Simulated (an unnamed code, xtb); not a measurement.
PBE against PBE0 for GeO(OH)2, multiplicity 1. Each level is taken at its own relaxed geometries (xtb for GFN2-xTB; the unnamed code for the rest; where no basis is named, def2-TZVP; correlated levels with the program's default frozen cores; DFT functionals carry a dispersion term only where D3 is named).

The structure compared is the lowest at PBE0 among those that both levels reach and that pass the checks made (modes over 15 cm⁻¹, clear bonding, no singlet with degenerate open orbitals and, where defined, T1 under 0.022 for singlets or 0.03 for open shells and <S²> within 0.1 of the pure value). Its geometry at PBE:

```xyz
6

Ge     0.3054     0.0000     0.0111
O      1.9579     0.0000     0.0711
O     -0.8214     1.3663    -0.0298
H     -0.3103     2.1971    -0.0114
O     -0.8214    -1.3663    -0.0298
H     -0.3103    -2.1971    -0.0114
```
Charge 0, spin multiplicity 1.

| quantity | GFN2-xTB | PBE | PBE0 | MP2 |
|---|---|---|---|---|
| [O]=[Ge]([OH])[OH] (Cs) above [O]=[Ge]([OH])[OH] (C2v) [another conformation or arrangement] (kcal/mol) | -2.4 | 0.4 | ___ | 0.5 |
| shortest O–Ge bond (Å) | 1.582 | 1.654 | ___ | 1.640 |
| longest O–Ge bond (Å) | 1.702 | 1.771 | ___ | 1.745 |
| mean O–H bond (Å) | 0.959 | 0.976 | ___ | 0.969 |
| highest mode (cm⁻¹) | 3595 | 3694 | ___ | 3802 |
| harmonic zero-point energy (kcal/mol) | 17.57 | 18.66 | ___ | 19.35 |

### Question
Estimate the withheld PBE0 values from the levels shown.

### Answer

- [O]=[Ge]([OH])[OH] (Cs) above [O]=[Ge]([OH])[OH] (C2v) [another conformation or arrangement] (kcal/mol), PBE0: 0.4
- shortest O–Ge bond (Å), PBE0: 1.631
- longest O–Ge bond (Å), PBE0: 1.742
- mean O–H bond (Å), PBE0: 0.963
- highest mode (cm⁻¹), PBE0: 3865
- harmonic zero-point energy (kcal/mol), PBE0: 19.53

PBE − PBE0: [O]=[Ge]([OH])[OH] (Cs) above [O]=[Ge]([OH])[OH] (C2v) [another conformation or arrangement] (kcal/mol) 0.0; shortest O–Ge bond (Å) +0.022; longest O–Ge bond (Å) +0.030; mean O–H bond (Å) +0.012; highest mode (cm⁻¹) -171; harmonic zero-point energy (kcal/mol) -0.88.

Energy differences are electronic, without zero-point terms. The ab initio and DFT runs are restricted. MP2 started from a stationary point reached with PBE0/def2-TZVP. Only some starts were tried; other isomers or loose complexes may lie lower. Modes are matched by rank, not by symmetry. 

PBE0 is itself an approximate functional, so these are differences between two approximations. Differences are taken before rounding.
Bonds are judged by distance (1.2 times the sum of covalent radii, 1.32 for bridging hydrogen, 1.5 where pieces are held stiffly; atoms across a flat four-ring of two O, N, S or halogen bridges, and doubly bridged s-block atoms, are not joined).
